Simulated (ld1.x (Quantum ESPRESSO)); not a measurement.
**Pd: excitation energies, all-electron against PAW**

Pd, PAW, made with ld1.x (Quantum ESPRESSO) 7.5 (PBE, scalar-relativistic). Core [Kr], reference 4d9 5s1 5p0. Waves: 5s (bound): rcut 2.20, rcutus 2.75 bohr; 5s channel at 0.05 Ry: rcut 2.20, rcutus 2.75 bohr; 5p (bound, empty): rcut 3.20, rcutus 3.70 bohr; 5p channel at 0.7 Ry: rcut 3.20, rcutus 3.70 bohr; 4d (bound): rcut 1.40, rcutus 1.55 bohr; 4d channel at 1.5 Ry: rcut 1.40, rcutus 1.55 bohr. Local part: all-electron potential smoothed inside 1.15 bohr (lloc = -1). Core correction: Bessel-smoothed model core inside 1.10 bohr. Augmentation charge: PSQ, radius 1.30 bohr.

Energies are relative to the spin-unpolarised reference configuration 4d9 5s1 5p0; without spin polarisation the order of configurations can differ from experiment.

Its overlap operator is not positive definite in a basis up to 400 Ry (lowest eigenvalue s -0.16), so the file is unfit for use: the generalised eigenproblem breaks down once the basis is large enough, and its test numbers describe a broken file.

```tsv
valence configuration	charge	ΔE all-electron (eV)	error AE − PS (meV)
4d10 5s0 5p0	0	-1.501	-23
4d9 5s0 5p0	+1	7.614	-3.3
4d8 5s0 5p0	+2	28.433	-57
4d9 5s0 5p1	0	3.738	-1.3
4d6 5s0 5p0	+4	112.138	-1062
4d8 5s1 5p0	+1	12.139	-38
4d9.5 5s0 5p0	+0.5	1.733	-12
```

Levels in the configuration 4d9.5 5s0 5p0:

```tsv
level	all-electron (eV)	pseudo (eV)
4d	-9.008	-8.984
```

Note: ghost state, extra bound levels that the all-electron valence spectrum of the same l lacks: p at -955.9 eV (s not tested). A true bound ghost makes a file unfit for plane-wave use.

Cost: the run behind this took 1.7 s on one thread (processor not recorded).
